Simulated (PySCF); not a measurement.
A computed series M(CN)3

Computed with PySCF 2.14.0, PBE, def2-SVP on the ligands, density fitting, scalar-relativistic core potentials, no spin-orbit coupling, vacuum. Each member is relaxed from one template within its symmetry. Distances are means of the shortest metal–ligand contacts, charges and spins Mulliken's; removal energies are rigid, with the ligand's formal charge and no counterpoise, so too large; for an anion taken off a cation in vacuum most of it is the attraction of opposite charges, and multiply charged cations can part far more cheaply with an electron moved from ligand to metal. lcecp potentials hold a fixed number of 4f electrons in the core, out of states, spins and gaps.

| metal | basis on the metal | point group | M–CN (Å) | charge on M (e) | dipole (D) | removal of one CN (eV) | strongest infrared band, degenerate modes summed (cm⁻¹) | unstable modes (below −25 cm⁻¹) |
| --- | --- | --- | --- | --- | --- | --- | --- | --- |
| Pm | lcecp-1-SVP with ECP50 | C3v | 2.402 | 1.23 | 4.77 | 8.62 | 2164 | 0 |
| Gd | lcecp-1-SVP with ECP53 | D3h | 2.371 | 1.23 | 0.00 | 8.82 | – | 1 (soft) |
| Tb | lcecp-1-SVP with ECP54 | D3h | 2.357 | 1.21 | 0.00 | 8.88 | – | 1 (soft) |
| Ac | Stuttgart RSC 1997 with ECP60 | C3v | 2.537 | 1.05 | 6.53 | 8.30 | 2160 | 0 |

Problem. What does the calculation give for Eu, lcecp-1-SVP with ECP52?

Solution. point group: D3h, M–CN (Å): 2.383, charge on M (e): 1.23, dipole (D): 0.00, removal of one CN (eV): 8.76, unstable modes (below −25 cm⁻¹): 1 (soft).
```xyz
7

Eu    0.0000    0.0000    0.0000
C     2.3829    0.0000    0.0000
N     3.5638    0.0000    0.0000
C    -1.1914    2.0636    0.0000
N    -1.7819    3.0864    0.0000
C    -1.1914   -2.0636    0.0000
N    -1.7819   -3.0863    0.0000
```

From Pm to Tb the M–CN distance shrinks by 0.05 Å, the lanthanide contraction, and the energy to remove one CN rises by 0.26 eV.

Members with unstable modes aren't minima as they stand: saddle points kept by symmetry or, where the modes are soft, flat surfaces and noise. Moved off a saddle point of the template and relaxed again: Pm, Ac. One start shape was tried for each, so a minimum needn't be the lowest isomer.

Run times: 20 timed runs behind this (inputs of 7 atoms) needed 1.9 s to 2 min of wall time each (median 23 s), on 2 to 4 threads of Arm Neoverse V1. The hosts were shared with other jobs, which can slow a run.
